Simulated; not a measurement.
Reactions of CH$_{5}$B$_{2}$F (`BCBF`).

Isolated molecules relaxed with PBE0-D4/def2-TZVP; ΔE leaves out vibrations. CBS: MP2 limit from def2 TZ/QZ plus the TZ coupled-cluster correction, frozen cores. This one scheme is used for every species, atoms too. Double bonds are as drawn, so ΔE can hold a change between cis and trans. Open shells (•) are unrestricted, without spin–orbit coupling. Spin–orbit coupling would lower the free atoms: a little for B, C, F. Each species was taken in one conformer, which may not be the lowest. Close contacts that the SMILES don't draw, and that count in the energies: F···Al 2.04 Å in `[OH][AlH][S]BF`.

Task: Order these by ΔE at CCSD(T)/CBS, lowest first. (An estimate is asked.)
A. `BCBF` → 2 B• + C• + F• + 5 H•
B. `BCBF` + `[OH][AlH][SH]` → `[OH][AlH][S]BF` + `BC`
C. `BCBF` + H₂O → `OCBF` + BH₃
D. `BCBF` + NH₃ → `BCBN` + H–F
E. `BCBF` + `OC(F)Cl` → `BOC(F)Cl` + `CBF`
F. `BCBF` + `OCF` → `BOCF` + `CBF`
G. `BCBF` + `N/C=C\N` → `BCB` + `N/C=C(\N)F`

Result: F (-120.6 kJ/mol), E (-110.9 kJ/mol), B (-69.5 kJ/mol), D (+7.4 kJ/mol), C (+131.8 kJ/mol), G (+220.6 kJ/mol), A (+3441.0 kJ/mol).

Largest T1 diagnostic: 0.014, for `[OH][AlH][S]BF`.

Wall times of runs on species here (2 to 11 atoms): PBE0-D4/def2-TZVP relaxation (18 runs), 0.76 to 85 s each on 2 to 4 threads; PBE0-D4/def2-TZVP vibrational analysis (16 runs), 0.8 s to 2.9 min each on 2 threads. They ran on various AMD EPYC, Arm Neoverse and Intel Xeon processors (where recorded). Some hosts were shared, so the times are rough. The program was a development build.
